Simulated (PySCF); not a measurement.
Ga(H)2(OH)(PH3) (GaH₆OP), SMILES P.[OH][GaH2] (of its parts, which are bonded in the computed structure), neutral, multiplicity 1. Atoms are numbered in the order given.

```xyz
9

Ga    -0.6053    -0.0475     0.6458
H     -0.0434    -0.9871     1.7791
H     -1.9776    -0.1994    -0.0971
O      0.0772     1.6406     0.5360
H      0.7704     1.8151     1.1846
P      1.0025    -0.6840    -1.4198
H      2.3671    -0.3652    -1.1920
H      0.7819     0.2101    -2.4984
H      1.2116    -1.8651    -2.1867
```
Charge 0, spin multiplicity 1.

The structure is a stationary point at B3LYP-D3(BJ)/def2-SVP. The structure was generated by enumeration; whether it is a known compound was not checked.

All values below come from PBE/def2-TZVPD (PySCF).

Mulliken values depend strongly on the basis, most of all with diffuse functions as here. ESP charges are fitted to the potential on shells at 1.4 to 2.0 van der Waals radii. Atomic charges (e):

```csv
atom,ESP fit,IAO,Mulliken,meta-Löwdin
Ga1,0.53,0.44,0.39,0.30
H2,-0.21,-0.14,-0.15,-0.08
H3,-0.17,-0.13,-0.13,-0.07
O4,-0.67,-0.77,-0.50,-0.72
H5,0.34,0.34,0.26,0.32
P6,-0.02,0.21,-0.27,0.13
H7,0.06,0.02,0.13,0.04
H8,0.08,0.03,0.14,0.05
H9,0.05,0.01,0.13,0.03
```
